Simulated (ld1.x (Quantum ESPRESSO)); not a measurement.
Scattering properties, TM semilocal potential for Er (Z = 68)

ld1.x (Quantum ESPRESSO) 7.5 input, shortened:

```
&input
   title='Er', zed=68., rel=1, dft='PBESOL', iswitch=3,
   config='[Xe] 4f12 5d0 6s2 6p0'
 /
 &inputp
   pseudotype=1, tm=.true., lloc=0,
   nlcc=.true., new_core_ps=.true., rcore=0.70
 /
4
5P  2  1   6.00   0.00  2.55  2.55  0.0
5D  3  2   0.00   0.00  2.25  2.25  0.0
4F  4  3  12.00   0.00  0.90  0.90  0.0
5S  1  0   2.00   0.00  1.15  1.15  0.0
 &test
   configts(1)='4f12 5s2 5p6 5d0 6s2 6p0'
 /
```

Occupied shells without a wave of their own: 6s. They enter only through the test configuration that unscreens the potential, and ld1.x also counts them in the model core charge.

The phase is arctan(r·u′/u) with u = r·R(r), unwrapped; energies in Ry, scanned from -6 to 5 Ry. A pole is an energy at which the radial function vanishes at the test radius. The pseudo phase is shifted by a multiple of π to meet the all-electron one at the reference energy, and phase errors are pseudo minus all-electron; the curves can meet again beyond the range given. Levels narrower than the energy grid can be missing from the lists of poles.

Question: For each channel, where are the poles, and over which energies does the pseudopotential scatter like the atom?

Answer:

```csv
channel,radius (bohr),reference energy (Ry),"poles, all-electron","poles, pseudo",unbroken range about the reference energy with phases within 0.05 rad,phase error 1 Ry above the reference energy (rad)
s,2.75,-3.81,"-3.76, 2.95","-3.76, 2.85",the whole range,-0.000
p,2.75,-1.94,"-1.75, 4.50","-1.75, 3.70",below 0.2,-0.007
d,2.75,-0.07,0.94,0.93,below 3.1,-0.001
f,2.75,-0.23,"-0.20, 4.07","-0.20, 4.12",the whole range,+0.001
```

A Bessel basis up to 400 Ry misses an occupied level by 0.03 Ry, so cutoffs and ghosts were not judged. ld1.x takes every shell without a wave as core, so the model core holds the 6s electrons as well and exchange and correlation see them twice. This cancels in the reference configuration, but the file is broken for other ones, and its errors say nothing about a proper core correction.

Phases in the f channel:

```json
{"E (Ry)": "-6.00", "all-electron": "1.432", "pseudo": "1.432"}
{"E (Ry)": "-5.74", "all-electron": "1.429", "pseudo": "1.429"}
{"E (Ry)": "-5.48", "all-electron": "1.426", "pseudo": "1.426"}
{"E (Ry)": "-5.22", "all-electron": "1.423", "pseudo": "1.423"}
{"E (Ry)": "-4.96", "all-electron": "1.420", "pseudo": "1.420"}
{"E (Ry)": "-4.70", "all-electron": "1.416", "pseudo": "1.416"}
{"E (Ry)": "-4.44", "all-electron": "1.413", "pseudo": "1.413"}
{"E (Ry)": "-4.18", "all-electron": "1.409", "pseudo": "1.409"}
{"E (Ry)": "-3.92", "all-electron": "1.404", "pseudo": "1.404"}
{"E (Ry)": "-3.66", "all-electron": "1.399", "pseudo": "1.399"}
{"E (Ry)": "-3.40", "all-electron": "1.394", "pseudo": "1.394"}
{"E (Ry)": "-3.14", "all-electron": "1.389", "pseudo": "1.389"}
{"E (Ry)": "-2.88", "all-electron": "1.383", "pseudo": "1.383"}
{"E (Ry)": "-2.62", "all-electron": "1.376", "pseudo": "1.376"}
{"E (Ry)": "-2.36", "all-electron": "1.368", "pseudo": "1.368"}
{"E (Ry)": "-2.10", "all-electron": "1.359", "pseudo": "1.359"}
{"E (Ry)": "-1.84", "all-electron": "1.349", "pseudo": "1.349"}
{"E (Ry)": "-1.58", "all-electron": "1.337", "pseudo": "1.337"}
{"E (Ry)": "-1.32", "all-electron": "1.323", "pseudo": "1.323"}
{"E (Ry)": "-1.06", "all-electron": "1.305", "pseudo": "1.306"}
{"E (Ry)": "-0.80", "all-electron": "1.280", "pseudo": "1.281"}
{"E (Ry)": "-0.54", "all-electron": "1.235", "pseudo": "1.235"}
{"E (Ry)": "-0.28", "all-electron": "0.712", "pseudo": "0.714"}
{"E (Ry)": "-0.02", "all-electron": "-1.825", "pseudo": "-1.825"}
{"E (Ry)": "0.24", "all-electron": "-1.898", "pseudo": "-1.898"}
{"E (Ry)": "0.50", "all-electron": "-1.956", "pseudo": "-1.956"}
{"E (Ry)": "0.76", "all-electron": "-2.028", "pseudo": "-2.027"}
{"E (Ry)": "1.02", "all-electron": "-2.130", "pseudo": "-2.128"}
{"E (Ry)": "1.28", "all-electron": "-2.293", "pseudo": "-2.290"}
{"E (Ry)": "1.54", "all-electron": "-2.587", "pseudo": "-2.579"}
{"E (Ry)": "1.80", "all-electron": "-3.107", "pseudo": "-3.091"}
{"E (Ry)": "2.06", "all-electron": "-3.719", "pseudo": "-3.702"}
{"E (Ry)": "2.32", "all-electron": "-4.119", "pseudo": "-4.107"}
{"E (Ry)": "2.58", "all-electron": "-4.336", "pseudo": "-4.328"}
{"E (Ry)": "2.84", "all-electron": "-4.464", "pseudo": "-4.457"}
{"E (Ry)": "3.10", "all-electron": "-4.547", "pseudo": "-4.541"}
{"E (Ry)": "3.36", "all-electron": "-4.606", "pseudo": "-4.601"}
{"E (Ry)": "3.62", "all-electron": "-4.651", "pseudo": "-4.647"}
{"E (Ry)": "3.88", "all-electron": "-4.688", "pseudo": "-4.684"}
{"E (Ry)": "4.14", "all-electron": "-4.720", "pseudo": "-4.715"}
{"E (Ry)": "4.40", "all-electron": "-4.750", "pseudo": "-4.744"}
{"E (Ry)": "4.66", "all-electron": "-4.778", "pseudo": "-4.772"}
{"E (Ry)": "4.92", "all-electron": "-4.807", "pseudo": "-4.800"}
```

Run time: the run behind this took 1.9 s (wall time) on one thread (processor not recorded).
